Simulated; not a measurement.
Values are calculated unless marked as measured or tabulated.
Neutral phosphorus, 15 electrons, occupied as [Ne] 3s2 3p1 4s2 (not the ground configuration).

Code: a radial shooting solver on a logarithmic mesh with Libxc functionals. Model: non-relativistic Kohn-Sham, PBE, spin-polarised, spherical densities, point nucleus; open shells are filled with parallel spins first.

Energy parts (hartree):
part                      energy
total                 -340.50383
kinetic                340.05714
electron-nucleus      -805.55391
Hartree                147.57435
exchange-correlation   -22.58141

Orbitals (lengths in bohr, moments of r in powers of bohr):
1s up: occ. 1; eigenvalue (hartree) -76.80081; <r^2> 0.01454; <r^4> 0.0005458; <r> 0.1040
1s down: occ. 1; eigenvalue (hartree) -76.79575; <r^2> 0.01454; <r^4> 0.0005457; <r> 0.1040
2s up: occ. 1; eigenvalue (hartree) -6.78350; <r^2> 0.3239; <r^4> 0.1921; <r> 0.5213
2s down: occ. 1; eigenvalue (hartree) -6.77808; <r^2> 0.3237; <r^4> 0.1916; <r> 0.5212
2p up: occ. 3; eigenvalue (hartree) -5.00214; <r^2> 0.2953; <r^4> 0.1908; <r> 0.4851
2p down: occ. 3; eigenvalue (hartree) -4.99484; <r^2> 0.2950; <r^4> 0.1899; <r> 0.4850
3s up: occ. 1; eigenvalue (hartree) -0.84494; <r^2> 3.584; <r^4> 20.72; <r> 1.766
3s down: occ. 1; eigenvalue (hartree) -0.79573; <r^2> 3.614; <r^4> 21.40; <r> 1.770
3p up: occ. 1; eigenvalue (hartree) -0.49827; <r^2> 4.790; <r^4> 39.84; <r> 2.022
3p down: occ. 0; eigenvalue (hartree) -0.45116; <r^2> 4.984; <r^4> 44.49; <r> 2.055
4s up: occ. 1; eigenvalue (hartree) -0.10976; <r^2> 30.61; <r^4> 1427; <r> 5.203
4s down: occ. 1; eigenvalue (hartree) -0.10766; <r^2> 31.67; <r^4> 1515; <r> 5.300

The highest occupied level is 4s down at -2.929 eV. The configuration is held as typed, so some empty levels lie below it. Virial ratio -V/T = 2.00131. Spin moment in Bohr magnetons: 1. The density falls to 0.001 e/bohr^3 at r = 5.72 bohr. The spin density at the nucleus is -0.07070 e/bohr^3 (1s -0.08439, 2s 0.03826, 3s -0.08779, 4s 0.06321), a Fermi contact field of -3.71 T.

Timing: the run behind this took 0.15 s on one thread (processor not recorded).
